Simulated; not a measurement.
Reactions of H$_{9}$NOSi$_{3}$ (`N[Si](O)([SiH3])[SiH3]`).

Program: an electronic-structure code. Geometries: PBE0-D4/def2-TZVP. ΔE: electronic, gas phase. CCSD(T)/CBS adds triple-zeta CCSD(T) − MP2 to the extrapolated MP2 energy (def2 sets, frozen cores). This one scheme is used for every species, atoms too. Functionals use def2-TZVPP. Open shells (•) are unrestricted, without spin–orbit coupling. Spin–orbit coupling would lower the free atoms: a little for O, Si. Each species was taken in one conformer, which may not be the lowest.

```
                                                               reaction  CCSD(T)/CBS(def2) (kJ/mol)
        `N[Si](O)([SiH3])[SiH3]` + H₂S → `O[Si]([SiH3])([SiH3])S` + NH₃                         -17
  `N[Si](O)([SiH3])[SiH3]` + `[AlH3]` → `N[Si](O)([AlH2])[SiH3]` + SiH₄                           1
    `N[Si](O)([SiH3])[SiH3]` + `C=C` → `C=C[Si](N)([SiH3])[SiH3]` + H₂O                          86
                      `N[Si](O)([SiH3])[SiH3]` → 9 H• + N• + O• + 3 Si•                           ?
            `N[Si](O)([SiH3])[SiH3]` + NH₃ → `N[Si](N)(O)[SiH3]` + SiH₄                         -79
`N[Si](O)([SiH3])[SiH3]` + `O[SiH3]` → `N[Si](O)([SiH3])O[SiH3]` + SiH₄                        -146
                      `N[Si](O)([SiH3])[SiH3]` → `N[SiH2]O[SiH2][SiH3]`                           ?
            `N[Si](O)([SiH3])[SiH3]` + CH₄ → `C[Si](N)(O)[SiH3]` + SiH₄                          -8
        `N[Si](O)([SiH3])[SiH3]` + `C=C` → `C=C[Si](N)(O)[SiH3]` + SiH₄                         -18
        `N[Si](O)([SiH3])[SiH3]` + NH₃ → `N[Si](N)([SiH3])[SiH3]` + H₂O                           ?
```

Q: Fill in the missing values. (An estimate is asked.)

A: the program gave: `N[Si](O)([SiH3])[SiH3]` → 9 H• + N• + O• + 3 Si•: +4530.2 kJ/mol; `N[Si](O)([SiH3])[SiH3]` → `N[SiH2]O[SiH2][SiH3]`: -116.6 kJ/mol; `N[Si](O)([SiH3])[SiH3]` + NH₃ → `N[Si](N)([SiH3])[SiH3]` + H₂O: +41.2 kJ/mol.

Largest T1 diagnostic: 0.013, for `O[Si]([SiH3])([SiH3])S`.

Wall times of runs on species here (3 to 17 atoms): PBE0-D4/def2-TZVPP single point (18 runs), 0.2 to 4.3 s each on 2 to 4 threads, plus one NVIDIA H100 GPU for 8 of the runs; PBE0-D4/def2-TZVP relaxation (18 runs), 0.6 to 63 s each on 2 to 4 threads, plus one NVIDIA H100 GPU for 8 of the runs. They ran on various AMD EPYC and Intel Xeon processors (where recorded). Some hosts and some GPUs were shared with other jobs. The program was a development build.
